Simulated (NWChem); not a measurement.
BNH4OCl2; SMILES of its parts N.OB(Cl)Cl

```xyz
9

B     -0.3056    -0.0001     0.1592
Cl     0.7363     1.5354     0.0095
Cl     0.7365    -1.5351     0.0082
O     -1.2466    -0.0010     1.1889
H     -0.8281    -0.0114     2.0540
N     -1.2119     0.0013    -1.1812
H     -1.8047    -0.8320    -1.1909
H     -0.6191     0.0006    -2.0124
H     -1.8017     0.8367    -1.1907
```
Atoms are numbered in this order, from 1.

Program: NWChem. Pople sets run with spherical d functions. Coordinates come from a PBE0/def2-SVP optimisation. B3LYP is NWChem's, with the RPA form of VWN correlation. Ions are spin-unrestricted doublets at the neutral geometry; other ion states weren't tried.

```tsv
level	vertical ionisation energy, ΔSCF (eV)	−ε(HOMO) (eV)	ΔSCF minus −ε(HOMO) (eV)
B3LYP/6-31G*	…	…	…
PBE/6-31G*	9.25	6.01	3.24
PBE0/6-31G*	9.84	7.57	2.27
LDA (Slater exchange, VWN5)/6-31G*	9.40	6.11	3.29
BHandHLYP/6-31G*	10.19	8.89	1.30
```

### Question
What belongs in the gaps?

### Answer

- B3LYP/6-31G*, vertical ionisation energy, ΔSCF (eV): 9.70
- B3LYP/6-31G*, −ε(HOMO) (eV): 7.22
- B3LYP/6-31G*, ΔSCF minus −ε(HOMO) (eV): 2.48
